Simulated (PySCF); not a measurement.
BBrH2. Atoms are numbered in the order given.

```xyz
4

B      0.0000     0.0000     1.5596
H      0.0000     1.0471     2.1111
H      0.0000    -1.0471     2.1111
Br     0.0000     0.0000    -0.3434
```

The structure is a stationary point at B3LYP-D3(BJ)/def2-TZVP.

The numbers are results of M06-2X/def2-TZVPD run with PySCF, not measurements.

Mulliken values depend strongly on the basis, most of all with diffuse functions as here. ESP charges are fitted to the potential on shells at 1.4 to 2.0 van der Waals radii. Atomic charges (e):

```tsv
atom	ESP fit	meta-Löwdin	Mulliken	IAO
B1	0.18	-0.01	0.17	-0.05
H2	-0.03	0.03	0.03	0.02
H3	-0.03	0.03	0.03	0.02
Br4	-0.11	-0.04	-0.23	0.00
```
